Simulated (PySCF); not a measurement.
Computed XPS line lists of a few unrelated compounds.

Theory: PySCF 2.14.0, delta-SCF UKS SCAN, pcX-2 on the ionised atom, pcseg-1 elsewhere, spin-free X2C. Geometries: PBE0-D3(BJ)/def2-SVP; isolated species, one conformer each.

Line lists (1s up to Mg, 2p3/2 beyond, nothing for Br; areas count atoms within a level, one atom standing for each set equivalent by bonding):
1. C 1s: 290.03 (area 1), 290.44 (area 1) eV; Si 2p3/2: 106.58 (area 2), 106.59 (area 1) eV
2. C 1s: 289.71 (area 1), 289.87 (area 1), 289.97 (area 1), 290.37 (area 1), 290.38 (area 1), 290.38 (area 1), 290.46 (area 1) eV; Si 2p3/2: 106.08 eV
3. B 1s: 195.87 eV; C 1s: 290.69 (area 1), 293.01 (area 1), 293.15 (area 1), 294.98 (area 1) eV; O 1s: 538.63 (area 1), 539.08 (area 1), 540.19 (area 1) eV
4. B 1s: 196.62 eV; C 1s: 290.22 (area 1), 290.57 (area 1), 290.65 (area 2) eV

Structures:
A. `BrBC1CCC1`
B. `C=CC[C@H]1CC[SiH2]C1`
C. `COC1=[O+][BH2-]OC=C1`
D. `C([SiH3])(C[SiH3])[SiH3]`

Problem. Match each list to its structure.

Solution. 
- 1 = D: no other candidate has these counts of sites. C 1s: 290.03 sp3 carbon bound to silicon, 290.44 sp3 carbon bound to silicon; Si 2p3/2: 106.58 SiH3 silicon (×2), 106.59 SiH3 silicon.
- 2 = B: no other candidate has these counts of sites. C 1s: 289.71 sp3 carbon bound to silicon, 289.87 sp3 carbon bound to silicon, 289.97 terminal =CH2 carbon, 290.37 ring CH2 carbon, 290.38 alkene CH carbon, 290.38 sp3 CH carbon, 290.46 allylic carbon; Si 2p3/2: 106.08 SiH2 silicon.
- 3 = C: no other candidate has this set of levels. B 1s: 195.87 four-coordinate boron; C 1s: 290.69 alkene CH carbon, 293.01 vinylic carbon bearing oxygen, 293.15 methoxy carbon, 294.98 carbon bonded to C and 2 O; O 1s: 538.63 boron-bound oxygen, 539.08 oxygen bonded to B and C, 540.19 oxygen bonded to 2 C.
- 4 = A: no other candidate has this set of levels. B 1s: 196.62 three-coordinate boron; C 1s: 290.22 sp3 carbon bound to boron, 290.57 four-membered-ring carbon, 290.65 four-membered-ring carbon (×2).

For 2p shells one spin-free hole was relaxed; a mean-field spin–orbit operator and the ground-state splitting of the three 2p orbitals were then diagonalised within the shell. The shell's mean is (2 × 2p3/2 + 2p1/2)/3, and the degeneracies 2j + 1 give areas of 2:1. 2 of these hole states are spin-contaminated (⟨S²⟩ up to 0.95, against 0.75; counted from 0.85) and less certain.

Run times: 4 timed runs behind this (inputs of 14 to 22 atoms) took 34 s to 4.4 min of wall time each, on one thread of various Arm Neoverse and Intel Xeon processors. The hosts were shared with other jobs.
